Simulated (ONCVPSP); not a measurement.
**BLYP ONCV dataset for Hf (Z = 72), scalar-relativistic all-electron reference.**

```
Element                 : hafnium (Hf)
Generator               : ONCVPSP 4.0.1
Type                    : optimised norm-conserving Vanderbilt (ONCV)
Functional              : BLYP
Relativity              : scalar-relativistic
Frozen core             : [Kr] 4d10
Valence charge          : 26
Reference configuration : 4f14 5s2 5p6 5d2 6s2
Partial waves           : 5s+6s: rc 1.75 bohr, ncon 3, nbas 7, qcut 5.6 1/bohr, 2 projectors; 5p: rc 1.50 bohr, ncon 4, nbas 7, qcut 5.2 1/bohr, 2 projectors, debl 1.1 Ha; 5d: rc 2.70 bohr, ncon 4, nbas 9, qcut 6.2 1/bohr, 2 projectors, debl 1.6 Ha; 4f: rc 0.90 bohr, ncon 4, nbas 8, qcut 18.6 1/bohr, 3 projectors, debl 2.1 Ha
Local potential         : polynomial inside 0.80 bohr (lpopt 5, dvloc0 -1 Ha)
Core correction         : Teter function fitted to the true core (icmod 2), fcfact 0.25
```

(1) Does this generation succeed?

Answers

(1) No. ONCVPSP 4.0.1 stopped with "sratom123: lschfb convergence ERROR n,l,iter= 4 3 5": the all-electron bound-state solver failed for one shell.

Cost: the ONCVPSP run behind this lasted 0.11 s of wall time on one thread (processor not recorded).
